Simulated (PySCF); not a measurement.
**What settings do to a single point of [Ir2]−**

The sound run of [Ir2]− (quartet) uses PySCF 2.14.0, UKS TPSS, Ir def2-SVP with ECP60; non-relativistic Hamiltonian with scalar-relativistic core potentials where named; density fitting; no spin-orbit coupling, grid (50, 194), threshold 1e-8 Eh and 55 cycles, at the relaxed geometry:

```xyz
2

Ir    0.0000    0.0000    1.1286
Ir    0.0000    0.0000   -1.1286
```

There Ir1 has a Mulliken charge of -0.50 e and the dipole about the centre of mass is 0.00 D. Each run below changes one thing and starts from free metal ions and neutral atoms unless it says otherwise; with 55 cycles, smearing, a level shift and second-order steps follow where DIIS fails, and their cycles count. Energy shifts count from the sound run.

| change | outcome | cycles | energy shift (eV) | largest force component (eV/Å) | charge on Ir1 (e) | dipole about the centre of mass (D) |
| --- | --- | --- | --- | --- | --- | --- |
| start from the bare core Hamiltonian, limit 100 cycles | converged | 61 | 0.0012 | 0.00 | -0.50 | 0.00 |
| threshold 1e-06 | converged | 12 | 0.0000 | 0.01 | -0.50 | 0.00 |

Problem. How does the run with this change end: grid (99, 590)?

Solution. outcome converged, cycles 14, energy shift (eV) 0.0134, largest force component (eV/Å) 0.03, charge on Ir1 (e) -0.50, dipole about the centre of mass (D) 0.00.

Started from ions, an open shell can land on another state than the sound run's, and that then enters the shifts.

Forces carry noise of the integration grid, about 0.01 to 0.03 eV/Å.

No frequency check is given that shows the relaxed geometry to be a minimum. Open shells may have lower solutions than the one found.

Timing: 5 timed runs behind this (inputs of 2 atoms) took 2.3 to 9.1 s of wall time each (median 7.2 s), on 2 threads of Arm Neoverse V1. The hosts were shared with other jobs, which can slow a run.
